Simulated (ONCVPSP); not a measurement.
## hydrogen (H): ONCV pseudisation with PBE, fully relativistic reference atom.

The input file (ONCVPSP 4.0.1):

```
# ATOM AND REFERENCE CONFIGURATION
# atsym  z   nc   nv     iexc    psfile
  H 1.00    0    1        4      upf
#
#   n    l    f
    1    0    1.00
#
# PSEUDOPOTENTIAL AND OPTIMIZATION
# lmax
    1
#
#   l,   rc,      ep,       ncon, nbas, qcut
    0    1.25    0.00    4    8    6.70
    1    1.20    0.12    5    9    6.60
#
# LOCAL POTENTIAL
# lloc, lpopt,  rc(5),   dvloc0
    4    5    0.80    0.00
#
# VANDERBILT-KLEINMAN-BYLANDER PROJECTORs
# l, nproj, debl
    0    2    2.60
    1    2    1.50
#
# MODEL CORE CHARGE
# icmod, fcfact, rcfact
    0    0.00    0.00
#
# LOG DERIVATIVE ANALYSIS
# epsh1, epsh2, depsh
   -2.00    5.00    0.02
#
# OUTPUT GRID
# rlmax, drl
    6.00    0.01
#
# TEST CONFIGURATIONS
# ncnf
    1
# nvcnf
#   n    l    f
    1
    1    0    0.50
#
```

Command:

```bash
oncvpspr.x < H.dat > H.out
```

The program printed (shortened: citation, most of the input echo, consistency checks and plot data are left out):

```
ONCVPSP  (Optimized Norm-Conservinng Vanderbilt PSeudopotential)
relativistic version 4.0.1

#   n    l    f        energy (Ha)
    1    0    1.00    -2.3860181D-01

Reference configufation results
  iterations    20
  all-electron total energy (Ha)   -4.58934600D-01

Begin loop to  construct optimized pseudo wave functions
and semi-local pseudopoentials for all angular momenta

   Wellstate for l =  0  n =  3 kap= -1
     eigenvalue =   2.3614
     asymptotic potential =   2.8614
     half-point radius =  3.0557

Calculating optimized projector #   1

 for l=   0

    Fraction of norm inside rc  0.416494
    Optimizing pswf for qcut=   6.70 a_B^-1,  ecut=  22.44 Ha
    Residual kinetic energy error=  2.95D-05 Ha

    Energy error per electron        Cutoff
         Ha          eV             Ha
         0.01000     0.27211        7.49
         0.00100     0.02721       13.88
         0.00010     0.00272       19.41
         0.00001     0.00027       42.99

Calculating optimized projector #   2

 for l=   0

    Fraction of norm inside rc  0.102969
    Optimizing pswf for qcut=   6.70 a_B^-1,  ecut=  22.44 Ha
    Residual kinetic energy error=  1.56D-04 Ha

    Energy error per electron        Cutoff
         Ha          eV             Ha
         0.01000     0.27211       10.26
         0.00100     0.02721       17.54
         0.00010     0.00272       23.76
         0.00001     0.00027       71.46

   Wellstate for l =  1  n =  2 kap= -2
     eigenvalue =   0.1200
     asymptotic potential =   0.6200
     half-point radius =  8.1866

   Wellstate for l =  1  n =  3 kap= -2
     eigenvalue =   1.6200
     asymptotic potential =   2.1200
     half-point radius =  3.2439

Calculating optimized projector #   1

 for l=   1

    Fraction of norm inside rc  0.011042
    Optimizing pswf for qcut=   6.60 a_B^-1,  ecut=  21.76 Ha
    Residual kinetic energy error=  6.41D-07 Ha

    Energy error per electron        Cutoff
         Ha          eV             Ha
         0.01000     0.27211        0.73
         0.00100     0.02721        2.21
         0.00010     0.00272        5.88
         0.00001     0.00027       12.43

Calculating optimized projector #   2

 for l=   1

    Fraction of norm inside rc  0.127519
    Optimizing pswf for qcut=   6.60 a_B^-1,  ecut=  21.76 Ha
    Residual kinetic energy error=  1.96D-05 Ha

    Energy error per electron        Cutoff
         Ha          eV             Ha
         0.01000     0.27211        4.35
         0.00100     0.02721        9.38
         0.00010     0.00272       16.60
         0.00001     0.00027       23.96

   Wellstate for l =  1  n =  2 kap=  1
     eigenvalue =   0.1200

   Wellstate for l =  1  n =  3 kap=  1
     eigenvalue =   1.6200

Calculating optimized projector #   1

 for l=   1

    Fraction of norm inside rc  0.011043
    Optimizing pswf for qcut=   6.60 a_B^-1,  ecut=  21.76 Ha
    Residual kinetic energy error=  6.42D-07 Ha

    Energy error per electron        Cutoff
         Ha          eV             Ha
         0.01000     0.27211        0.73
         0.00100     0.02721        2.21
         0.00010     0.00272        5.88
         0.00001     0.00027       12.43

Calculating optimized projector #   2

 for l=   1

    Fraction of norm inside rc  0.127529
    Optimizing pswf for qcut=   6.60 a_B^-1,  ecut=  21.76 Ha
    Residual kinetic energy error=  1.96D-05 Ha

    Energy error per electron        Cutoff
         Ha          eV             Ha
         0.01000     0.27211        4.35
         0.00100     0.02721        9.39
         0.00010     0.00272       16.61
         0.00001     0.00027       23.96

Construct Vanderbilt / Kleinmman-Bylander projectors

B matrix Hermiticity error, ll=  0  kap= -1
   1   2   -4.6597D-05

  Orthonormal projector coefficients -1.2295E+00 -4.1420E-01

B matrix Hermiticity error, ll=  1  kap= -2
   1   2    4.2850D-06

  Orthonormal projector coefficients -3.3884E+00 -1.9554E-01

B matrix Hermiticity error, ll=  1  kap=  1
   1   2    4.2851D-06

  Orthonormal projector coefficients -3.3530E+00 -1.9549E-01

 Orthonormal scalar projector coefficients, l =  1
 -3.3766E+00 -1.9552E-01 -1.2500E-07 -8.8185E-08

 Orthonormal spin-orbit projector coefficients, l =  1
 -2.3774E-02  2.9922E-04 -1.3272E-04  3.0833E-05

Pseudoatom total energy   -0.458323

Diagnostic tests using Vanderbilt-Kleinman-Bylander pseudopotentials
  relativistic with J = L +/- 1/2 projectors

   l  kap   rcore       rmatch      e in        delta e    norm test   slope test

   0  -1   1.2506298   1.2886017  -0.2386018  -0.0000016   1.0000097   1.0000200
   0  -1   1.2506298   1.2886017   2.3613982   0.0000083   1.0000672   1.0000672

   1  -2   1.2065377   1.2431708   0.1200000  -0.0000044   1.0000273   1.0000273
   1   1   1.2065377   1.2431708   0.1199978  -0.0000024   1.0000275   1.0000275
   1  -2   1.2065377   1.2431708   1.6200000   0.0000034   1.0000520   1.0000520
   1   1   1.2065377   1.2431708   1.6199802   0.0000048   1.0000521   1.0000521

Diagnostic tests using Vanderbilt-Kleinman-Bylander pseudopotentials
  relativistic with scalar and spin-orbit non-local projectors

   l  kap   rcore       rmatch      e in        delta e    norm test   slope test

   0  -1   1.2506298   1.2886017  -0.2386018  -0.0000016   1.0000097   1.0000200
   0  -1   1.2506298   1.2886017   2.3613982   0.0000083   1.0000672   1.0000672

   1  -2   1.2065377   1.2431708   0.1200000  -0.0000043   1.0000273   1.0000273
   1   1   1.2065377   1.2431708   0.1199978  -0.0000023   1.0000275   1.0000275
   1  -2   1.2065377   1.2431708   1.6200000   0.0000035   1.0000520   1.0000520
   1   1   1.2065377   1.2431708   1.6199802   0.0000049   1.0000521   1.0000521

Ghost test for J = L + 1/2

 Testing for bound ghosts
   n   l    E NL Schr. Eq   E Basis Diag.   E Cutoff

   1   0       -0.238603       -0.204838    166.79

 Testing for highly-localized positive-energy ghosts
       l    <radius>/rc     E Basis Diag.   E Cutoff

Ghost test for J = L - 1/2

 Testing for bound ghosts
   n   l    E NL Schr. Eq   E Basis Diag.   E Cutoff

   1   0       -0.238603       -0.204838    166.79

 Testing for highly-localized positive-energy ghosts
       l    <radius>/rc     E Basis Diag.   E Cutoff

Test configuration 0

   n   l kap    f        eae           eps        diff
   1   0  -1  1.0000   -0.23860181   -0.23860345   -1.64E-06

    Total energies and differences
      AE_ref= -4.58934600E-01  AE_tst= -4.58934600E-01  dif=  0.00E+00
      PS_ref= -4.58323476E-01  PS_tst= -4.58323476E-01  dif=  3.16E-15
      PSP excitation error= -3.16E-15

Test configuration 1

   n   l kap    f        eae           eps        diff
   1   0  -1  0.5000   -0.46601318   -0.46556690    4.46E-04

    Total energies and differences
      AE_ref= -4.58934600E-01  AE_tst= -2.83946892E-01  dif=  1.75E-01
      PS_ref= -4.58323476E-01  PS_tst= -2.83420236E-01  dif=  1.75E-01
      PSP excitation error=  8.45E-05
```

The run took about 2.7 s on one core of a shared server CPU.
